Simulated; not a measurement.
Effect of the nuclear size on the radium ion Ra3+, [Hg] 6p5. Calculated with a radial shooting solver on a logarithmic mesh with Libxc functionals: Dirac Kohn-Sham, exchange-only LDA, spin-unpolarised, spherical densities, finite nucleus; open shells fill j = l - 1/2 first; Fermi nuclear charge, rms radius 5.7211 fm. The rms radius is varied about that value; shifts are against it.

\begin{tabular}{lrrrrrrrrr}
rms radius (fm) & total energy shift (eV) & density at nucleus (e/bohr^3) & 1s1/2 shift (meV) & 2s1/2 shift (meV) & 5p1/2 shift (meV) & 6s1/2 shift (meV) & 6p1/2 shift (meV) & 6p3/2 shift (meV) & 7s1/2 (empty) shift (meV) \\ \hline
4.8801 & -67.1 & 4.788e+06 & -26300 & -4250 & -0.518 & -11.0 & 0.372 & 1.13 & -2.40 \\
5.2348 & -39.5 & 4.62e+06 & -15500 & -2500 & -0.307 & -6.44 & 0.218 & 0.665 & -1.41 \\
5.7211 & 0 & 4.415e+06 & 0.000 & 0.000 & 0.000 & 0.000 & 0.000 & 0.000 & 0.000 \\
6.1273 & 34.3 & 4.263e+06 & 13400 & 2170 & 0.274 & 5.59 & -0.188 & -0.577 & 1.22 \\
7.0484 & 116 & 3.968e+06 & 45500 & 7340 & 0.951 & 18.9 & -0.635 & -1.96 & 4.14 \\
\end{tabular}

Slopes of the eigenvalues against <r^2> in GHz/fm^2, as finite differences over the two radii next to the reference (eigenvalue slopes, not the field-shift constants of lines): 1s1/2 689000, 2s1/2 111000, 5p1/2 13.9, 6s1/2 287, 6p1/2 -9.70, 6p3/2 -29.6, 7s1/2 (empty) 62.8.

Timing: 5 timed runs behind this took 0.19 s of wall time each, on one thread (processor not recorded).
